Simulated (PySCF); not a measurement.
# At (astatine, neutral) across methods

[Xe] 4f14 5d10 6s1 6p6, 2S determinant (an excited configuration). Calculation: PySCF 2.14, in x2c-QZVPPall (16s10p9d6f1g, 142 functions); scalar relativity by spin-free X2C-1e.

| method | E (hartree) | mean ε 6s α (eV) | mean ε 6p α (eV) | mean ε 6p β (eV) | Σ⟨r²⟩ (bohr²) | ⟨S²⟩ |
| --- | --- | --- | --- | --- | --- | --- |
| r2SCAN | -22873.37 | -21.403 | -8.000 | -7.197 | 77.64 | 0.758 |
| PBE0 | -22873.17 | -22.677 | -8.829 | -7.857 | 77.75 | 0.756 |
| PBE | -22873.53 | -20.494 | -7.570 | -7.038 | 77.82 | 0.752 |
| LDA | -22860.02 | -20.737 | -7.709 | -7.244 | 77.59 | 0.751 |

Q: Estimate the same row for UHF.

A: E (hartree) = -22866.92560; mean ε 6s α (eV) = -28.407; mean ε 6p α (eV) = -11.875; mean ε 6p β (eV) = -9.207; Σ⟨r²⟩ (bohr²) = 79.41; ⟨S²⟩ = 0.786.

Spin-orbit coupling, which splits the p, d and f shells strongly at this Z, is absent.
